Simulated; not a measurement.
Consider the ligand exchange at a Ge–Se bond: `C[O][GeH]([CH3])[SeH]` + H₂S → `C[O][GeH]([CH3])[SH]` + H₂Se.

Gas-phase electronic energies from the program, PBE0-D4/def2-TZVP geometries. CCSD(T)/CBS adds triple-zeta CCSD(T) − MP2 to the extrapolated MP2 energy (def2 sets, frozen cores). This one scheme is used for every species. For Ge, Se outer-core shells are correlated without core-valence functions, which leaves a few kJ/mol of doubt a bond. Scalar relativity is left out up to krypton. Each species was taken in one conformer, which may not be the lowest.

| species | SCS-MP2/def2-QZVPP energy (Eh) |
| --- | --- |
| `C[O][GeH]([CH3])[SeH]` | -4632.31136 |
| H₂S | -398.93269 |
| `C[O][GeH]([CH3])[SH]` | -2629.64751 |
| H₂Se | -2401.59263 |

Task: Work out ΔE.

Result: ΔE = (-2629.64751) + (-2401.59263) − (-4632.31136) − (-398.93269) = 0.00391 Eh = +10.3 kJ/mol. CCSD(T)/CBS gives +10.8 kJ/mol.

Largest T1 diagnostic among the species: 0.011.

Wall times of runs on species here: PBE0-D4/def2-TZVP relaxation (4 runs), 0.6 to 52 s each. They ran on 2 threads of AMD EPYC 7R13 (where recorded), plus one NVIDIA H100 GPU for 2 of the runs. Some shared hosts and GPUs; development build.
